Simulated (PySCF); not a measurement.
Isomers of C7H10O2S, mass 158.040 u with the commonest isotopes. Computed with PBE0/pcSseg-1 in PySCF (dipole) on a GFN2-xTB geometry, gas phase. One conformer each, none proved a minimum here; rigid rotors.

Problem. Order these by dipole moment, smallest first.
A. `[CH2:1]=[CH:2][CH2:3][O:4][C@@H:5]1[CH2:6][CH:7]=[CH:8][S@@:9]1=[O:10]` with C1–C2–C3–O4 140°, C2–C3–O4–C5 175°, C3–O4–C5–C6 -176°, O4–C5–C6–C7 -146°, C5–C6–C7–C8 14°, C7–C8–S9–O10 94°, O4–C5–S9–C8 143°
B. `[O:1]=[S:2]1(=[O:3])[CH:4]=[CH:5][CH2:6][C@H:7]1[CH:8]1[CH2:9][CH2:10]1` with C6–C7–C8–C9 -88°, O1–S2–C4–C5 100°, C4–C5–C6–C7 16°, C5–C6–C7–C8 -143°, C7–C8–C9–C10 -109°
C. `[CH2:1]=[CH:2][C@H:3]1[CH2:4][CH:5]=[CH:6][S:7](=[O:8])(=[O:9])[CH2:10]1` with C1–C2–C3–C4 120°, C2–C3–C4–C5 177°, C3–C4–C5–C6 -14°, C5–C6–S7–O8 -133°, C6–S7–C10–C3 51°
D. `[CH3:1][CH2:2][CH2:3][C:4]1=[CH:5][CH:6]=[CH:7][S:8]1(=[O:9])=[O:10]` with C1–C2–C3–C4 -62°, C2–C3–C4–C5 123°

Solution. A (3.95 D), D (4.47 D), B (5.15 D), C (5.51 D).

Problem. Order these by rotational constant A, smallest first.
A. `[CH3:1][CH2:2][CH2:3][C:4]1=[CH:5][CH:6]=[CH:7][S:8]1(=[O:9])=[O:10]` with C1–C2–C3–C4 -62°, C2–C3–C4–C5 123°
B. `[O:1]=[S:2]1(=[O:3])[CH:4]=[CH:5][CH2:6][C@H:7]1[CH:8]1[CH2:9][CH2:10]1` with C6–C7–C8–C9 -88°, O1–S2–C4–C5 100°, C4–C5–C6–C7 16°, C5–C6–C7–C8 -143°, C7–C8–C9–C10 -109°
C. `[CH2:1]=[CH:2][C@H:3]1[CH2:4][CH:5]=[CH:6][S:7](=[O:8])(=[O:9])[CH2:10]1` with C1–C2–C3–C4 120°, C2–C3–C4–C5 177°, C3–C4–C5–C6 -14°, C5–C6–S7–O8 -133°, C6–S7–C10–C3 51°
D. `[CH2:1]=[CH:2][CH2:3][O:4][C@@H:5]1[CH2:6][CH:7]=[CH:8][S@@:9]1=[O:10]` with C1–C2–C3–O4 140°, C2–C3–O4–C5 175°, C3–O4–C5–C6 -176°, O4–C5–C6–C7 -146°, C5–C6–C7–C8 14°, C7–C8–S9–O10 94°, O4–C5–S9–C8 143°

Solution. A (1790 MHz), B (1916 MHz), C (2058 MHz), D (2538 MHz).

Problem. Order these by rotational constant C, largest first.
A. `[O:1]=[S:2]1(=[O:3])[CH:4]=[CH:5][CH2:6][C@H:7]1[CH:8]1[CH2:9][CH2:10]1` with C6–C7–C8–C9 -88°, O1–S2–C4–C5 100°, C4–C5–C6–C7 16°, C5–C6–C7–C8 -143°, C7–C8–C9–C10 -109°
B. `[CH2:1]=[CH:2][CH2:3][O:4][C@@H:5]1[CH2:6][CH:7]=[CH:8][S@@:9]1=[O:10]` with C1–C2–C3–O4 140°, C2–C3–O4–C5 175°, C3–O4–C5–C6 -176°, O4–C5–C6–C7 -146°, C5–C6–C7–C8 14°, C7–C8–S9–O10 94°, O4–C5–S9–C8 143°
C. `[CH3:1][CH2:2][CH2:3][C:4]1=[CH:5][CH:6]=[CH:7][S:8]1(=[O:9])=[O:10]` with C1–C2–C3–C4 -62°, C2–C3–C4–C5 123°
D. `[CH2:1]=[CH:2][C@H:3]1[CH2:4][CH:5]=[CH:6][S:7](=[O:8])(=[O:9])[CH2:10]1` with C1–C2–C3–C4 120°, C2–C3–C4–C5 177°, C3–C4–C5–C6 -14°, C5–C6–S7–O8 -133°, C6–S7–C10–C3 51°

Solution. C (866.9 MHz), A (794.2 MHz), D (718.1 MHz), B (576.3 MHz).

```json
{"SMILES": "C=C[C@H]1CC=CS(=O)(=O)C1", "point group": "C1", "Ia (u·Å²)": "245.62", "Ib (u·Å²)": "585.33", "Ic (u·Å²)": "703.74", "κ": "-0.78", "μa (D)": "4.22", "μb (D)": "3.35", "μc (D)": "1.16"}
{"SMILES": "C=CCO[C@@H]1CC=C[S@@]1=O", "point group": "C1", "Ia (u·Å²)": "199.16", "Ib (u·Å²)": "746.84", "Ic (u·Å²)": "877.00", "κ": "-0.90", "μa (D)": "1.08", "μb (D)": "2.87", "μc (D)": "2.48"}
{"SMILES": "CCCC1=CC=CS1(=O)=O", "point group": "C1", "Ia (u·Å²)": "282.34", "Ib (u·Å²)": "490.69", "Ic (u·Å²)": "582.99", "κ": "-0.65", "μa (D)": "0.45", "μb (D)": "4.45", "μc (D)": "0.13"}
{"SMILES": "O=S1(=O)C=CC[C@H]1C1CC1", "point group": "C1", "Ia (u·Å²)": "263.83", "Ib (u·Å²)": "491.53", "Ic (u·Å²)": "636.37", "κ": "-0.58", "μa (D)": "0.98", "μb (D)": "5.01", "μc (D)": "0.64"}
```

Run times: 4 timed runs behind this (PBE0/pcSseg-1 NMR shielding; inputs of 20 atoms) needed 46 to 78 s of wall time each, on one thread (processor not recorded).
